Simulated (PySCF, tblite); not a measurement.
Isomers of C3H7S3Si (doublet state), one GFN2-xTB conformer each. Single-point energies are computed at B3LYP/pcH-1 (PySCF, gas phase, no added dispersion term), electronic only. GFN2-xTB treats the open shell by occupation alone, and not every SCF solution was tested for stability.

**Question.** Rank them by B3LYP/pcH-1 energy, lowest first (kJ/mol).
A. `[SiH2:1][S:2][C@H:3]1[CH2:4][S:5][CH2:6][S:7]1` (doublet state) with H–Si1–S2–C3 75° and -158°, Si1–S2–C3–C4 -99°, S2–C3–C4–S5 168°, C3–C4–S5–C6 -17°, C4–S5–C6–S7 -19°, S5–C6–S7–C3 40°
B. `[SiH3:1][S:2][C@@H:3]1[CH:4][S:5][CH2:6][S:7]1` (doublet state) with Si1–S2–C3–C4 -163°, S2–C3–C4–S5 -87°, C3–C4–S5–C6 -6°, C4–S5–C6–S7 -23°, S5–C6–S7–C3 38°

**Answer.** B (0.0), A (5.0).

Neighbours under 21 kJ/mol apart ([SiH3]S[C@@H]1[CH]SCS1 and [SiH2]S[C@H]1CSCS1) can change places with a better method, another conformer or zero-point energy. GFN2-xTB itself gives, in the same order: 0.0, 5.5. Both levels put the same isomer lowest.

**Question.** What happens when harmonic zero-point energies from GFN2-xTB frequencies are added?

**Answer.** 
```csv
SMILES,ZPE (kJ/mol),electronic (kJ/mol),with ZPE (kJ/mol)
[SiH3]S[C@@H]1[CH]SCS1,225.5,0.0,0.0
[SiH2]S[C@H]1CSCS1,237.3,5.0,16.9
```

The zero-point energies span 11.8 kJ/mol. The order is unchanged.

Wall-clock times with 14 atoms in the input: PySCF (2 runs), 1.9 to 2.1 min each. They ran on one thread of Arm Neoverse V1 or Arm Neoverse V2. The times give a sense of scale. The hosts were shared with other jobs.
